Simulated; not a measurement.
The numbers below are computed, except where a source is named.
Question: Ionisation of Cf3+, [Rn] 5f9, to Cf4+, [Rn] 5f8, under several functionals. Scalar-relativistic Kohn-Sham, spin-unpolarised, spherical densities, finite nucleus; a radial shooting solver on a logarithmic mesh with Libxc functionals. The NIST Atomic Spectra Database gives 37.7 eV (semi-empirical). Rank these functionals by the error of their Delta-SCF ionisation energy: OLYP; exchange-only r2SCAN; PBEsol; PBE; exchange-only B88.

Answer: From best to worst: exchange-only r2SCAN 39.221 eV (+1.521); exchange-only B88 39.428 eV (+1.728); PBE 40.844 eV (+3.144); PBEsol 40.876 eV (+3.176); OLYP 41.183 eV (+3.483). Spin polarisation and multiplet splitting are left out, so open shells lie too high by an amount that depends on their filling. Spin-orbit splitting is averaged out at the scalar-relativistic level.

Beside tabulated values, note that spin-unpolarised runs miss the spin-polarisation part of the exchange energy of open shells, and scalar-relativistic runs lack spin-orbit coupling.

Time and hardware: 10 timed runs behind this took 0.19 to 0.23 s of wall time each (median 0.23 s), on one thread (processor not recorded).
